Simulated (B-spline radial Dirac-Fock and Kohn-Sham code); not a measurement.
# Two-hole binding energies of Md⁺

System: the Md⁺ ion in the configuration [Rn] 5f14 (an excited configuration).

Level of theory: relaxed Dirac-Fock hole states (ΔSCF) with Breit and QED corrections and a finite nucleus; a radial atomic solver. U is the two-hole binding energy less the two single-hole energies, the effective repulsion of the holes after relaxation. Each two-hole energy is an average over J within one jj subconfiguration.

```tsv
holes	E(a) (eV)	E(b) (eV)	E(ab) (eV)	U (eV)
2s⁻¹ 2p3/2⁻¹	28400.8	21359.1	?	?
2p3/2⁻²	21359.1	21359.1	43064.2	346.0
2s⁻¹ 3p3/2⁻¹	28400.8	5565.7	34100.2	133.7
2s⁻¹ 3d3/2⁻¹	28400.8	4894.9	33449.2	153.5
2p1/2⁻¹ 3p3/2⁻¹	27441.7	5565.7	33150.0	142.5
2p3/2⁻¹ 3s⁻¹	21359.1	7449.7	28952.4	143.7
2p3/2⁻¹ 3p1/2⁻¹	21359.1	7012.2	28530.9	159.6
3p1/2⁻¹ 3p3/2⁻¹	7012.2	5565.7	12674.6	96.6
4d3/2⁻¹ 4d5/2⁻¹	1113.1	1042.9	2193.2	37.2
4f5/2⁻¹ 4f7/2⁻¹	621.6	602.5	1264.2	40.1
4f7/2⁻²	602.5	602.5	1243.8	38.8
5p1/2⁻¹ 5p3/2⁻¹	392.8	291.2	703.1	19.2
5p3/2⁻²	291.2	291.2	601.4	19.1
5d5/2⁻²	149.4	149.4	316.8	18.0
```

Task: Give the missing two-hole energy and U.

Result: E(ab) = 50071.1 eV and U = 311.2 eV.

Values without a named source are computed, but for edge energies of neutral atoms, which are taken from tables.
